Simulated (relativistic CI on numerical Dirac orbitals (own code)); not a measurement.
## Energy levels of Cm LXVIII

Computed by Dirac-Coulomb-Breit CI, separate exchange-only KLI orbitals for each configuration, model QED, unscaled Slater integrals (own radial code, finite nucleus).

Configuration list (outside the closed core [Ar]): 3d10 4s, 3d10 4p, 3d10 4d, 3d10 4f, 3d10 5s, 3d10 5p, 3d10 5d, 3d10 5f, 3d10 5g, 3d9 4p2, 3d9 4s2, 3d8 4s 4p2, 3d10 6s, 3d9 4p 4d, 3d10 6p, 3d10 6d, 3d10 6f, 3d9 4p 4f, 3d9 4s 4p, 3d8 4s 4d2, 3d9 4d2, 3d10 7s, 3d8 4s 4f2, 3d9 4d 4f, 3d9 4s 4d, 3d9 4f2, 3d10 8s, 3d9 4s 4f, 3d8 4s2 4p, 3d9 4s 5s, 3d8 4s2 4d, 3d9 4s 5p, 3d8 4s2 4f, 3d8 4s 4p 4d, 3d9 4s 5d, 3d9 4s 5f. Levels of other configurations are missing.

The lowest level is 3d10 4s 2S_1/2, with 100 % of that term; Hund's rules for 3d10 4s give 2S with J = 1/2, in agreement.

```tsv
No.	Configuration	Term	J	E (10³ cm⁻¹)	%	Landé g	Lifetime (s)
1	3d10 4s	2S	1/2	0.0	100	1.988	
2	3d10 4p	2P°	1/2	1296.1	100	0.651	1.02e-11
3	3d10 4p	2P°	3/2	4582.5	100	1.323	2.15e-13
4	3d10 4d	2D	3/2	6408.3	100	0.789	1.64e-13
5	3d10 4d	2D	5/2	7070.7	100	1.191	1.08e-12
6	3d10 4f	2F°	5/2	8972.2	100	0.848	1.38e-12
7	3d10 4f	2F°	7/2	9173.9	100	1.134	2.39e-12
8	3d10 5s	2S	1/2	16693.7	100	1.993	2.11e-14
9	3d10 5p	2P°	1/2	17321.6	100	0.657	2.31e-14
10	3d10 5p	2P°	3/2	18888.2	100	1.328	5.28e-14
11	3d10 5d	2D	3/2	19771.0	100	0.793	4.12e-14
12	3d10 5d	2D	5/2	20097.0	100	1.194	3.13e-14
13	3d10 5f	2F°	5/2	20950.1	100	0.851	1.77e-14
14	3d10 5f	2F°	7/2	21062.3	100	1.138	1.76e-14
15	3d10 5g	2G	7/2	21530.5	100	0.883	1.00e-14
16	3d10 5g	2G	9/2	21580.9	100	1.106	1.01e-14
17	3d9 4s2	2D	5/2	23685.3	100	1.180	2.62e-11
18	3d9 4s 4p	4D°	5/2	24802.7	29	1.255	8.37e-11
19	3d9 4s 4p	2F°	7/2	24895.4	41	1.224	2.37e-11
20	3d9 4s 4p	2F°	5/2	24902.7	38	1.127	1.40e-11
21	3d9 4s 4p	2P°	3/2	24914.2	38	1.126	9.87e-12
22	3d10 6s	2S	1/2	25081.2	100	1.996	2.38e-14
23	3d10 6p	2P°	1/2	25431.9	100	0.660	2.53e-14
24	3d9 4s2	2D	3/2	25541.9	100	0.778	8.34e-12
25	3d9 4p2	2D	5/2	26243.2	37	1.181	4.24e-12
26	3d10 6p	2P°	3/2	26300.6	100	1.330	5.32e-14
27	3d9 4s 4p	4F°	3/2	26662.3	64	0.614	1.90e-13
28	3d9 4s 4p	2F°	5/2	26754.0	40	0.998	1.22e-11
29	3d9 4s 4p	2P°	3/2	26777.6	29	1.092	3.44e-14
30	3d9 4s 4p	4D°	1/2	26789.0	53	0.414	3.00e-14
```

Energies count from the lowest computed level; ° marks odd parity; lifetimes are radiative, by E1, M1, E2, M2 decay to levels of this space only.

The mean weight of the leading LS term, summed over parents, in these 30 levels is 82 %, and that of the leading jj configuration (from the same eigenvectors) 100 %, so jj coupling describes them better and the LS labels are nominal.

At this charge energies of transitions that change n are usually good to better than 1 %, and those within a shell (Δn = 0) to a few per cent.

LS names give the leading component of a level, which can be under half, so a name can repeat, a term be missing and a line seem to break the LS rules.

The calculation behind this took 5.2 s of wall time on one thread (processor not recorded).
